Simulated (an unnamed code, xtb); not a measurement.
# Relaxing a trial structure of CBr2ClF

The starting geometry of this gas-phase singlet has its atoms placed at random.

```
atom    x (Å)    y (Å)    z (Å)
   C   0.7567   0.1109  -0.3138
  Br  -0.8335  -1.4439  -1.1993
  Br   1.6079  -1.2005   0.3330
  Cl   0.1309  -0.0325   1.1708
   F  -0.3668   0.6225   0.0027
```

Problem. Guess where an optimisation with r2SCAN-D4/def2-SVP ends from this start.

Solution. It ends as `FC(Cl)(Br)Br`. Distances that change by over a tenth: C1–Br3 (1.69 → 1.95 Å), Br2–Br3 (2.89 → 3.21 Å). Contacts that open: Br3–Cl4 (2.06 → 3.06 Å), Cl4–F5 (1.43 → 2.54 Å). Contacts that close: C1–Br2 (2.39 → 1.95 Å).

The energy falls by 21.94 eV over 13 steps:

```
step  E − E(last) (eV)
   1            21.939
   2            14.080
   4             7.535
   5             6.025
   6             4.570
   8             2.214
   9             1.274
  10             0.493
  12             0.000
  13             0.000
```

Final geometry (Å):

| atom | x (Å) | y (Å) | z (Å) |
| --- | --- | --- | --- |
| C | 0.2431 | -0.2877 | -0.0064 |
| Br | -0.9671 | -1.4655 | -0.9910 |
| Br | 2.0809 | -0.9404 | -0.1396 |
| Cl | -0.2508 | -0.1702 | 1.6890 |
| F | 0.1891 | 0.9203 | -0.5585 |

From the same start GFN2-xTB ends elsewhere, differing in C1–Cl4 (3.22 against 1.77 Å here), Br3–Cl4 (2.44 against 3.06 Å here).

From so rough a start the end depends on the optimiser's path, so another program may land elsewhere. The end wasn't checked by frequencies. Run with the unnamed code, 29 s on 2 threads of Intel(R) Xeon(R) Platinum 8488C (Sapphire Rapids) (shared host).
